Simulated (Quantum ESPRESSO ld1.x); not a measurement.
All-electron atom: a nucleus of charge 99.2 with 99 electrons in [Rn] 5f11 7s2. Method: Dirac Kohn-Sham, relativistic LDA (MacDonald-Vosko exchange, VWN5 correlation), spin-unpolarised, spherical densities, point nucleus; open shells are shared between the two j in proportion to 2j + 1; computed with ld1.x of Quantum ESPRESSO 7.5.

Normalised radial functions P(r) = r R(r) (large component), r in bohr:

```
   r/bohr * 7s1/2 (the largest magnitude, 0.587, reaches the edge; | marks zero)
0.0005937                             |*
0.0009595                             |*
 0.001551                             |*
 0.002506                             | *
  0.00405                             | *
 0.006544                             | *
  0.01058                             |*
  0.01709                            *|
  0.02762                          *  |
  0.04464                           * |
  0.07214                             |  *
   0.1166                             |  *
   0.1884                        *    |
   0.3045                            *|
   0.4921                             |       *
   0.7952                     *       |
    1.285                     *       |
    2.077                             |                *
    3.356                             |                          *
    5.424                             |              *
    8.766                             |  *
```

7s1/2: eigenvalue -5.488 eV, 6 radial nodes at r = 0.0134, 0.0562, 0.145, 0.315, 0.658, 1.53 bohr, <r> = 3.71 bohr, 90 % of the charge inside 5.47 bohr.

The calculation behind this took 0.99 s (wall time) on one thread of Intel Xeon at 2.6 GHz. The host was shared with other jobs.
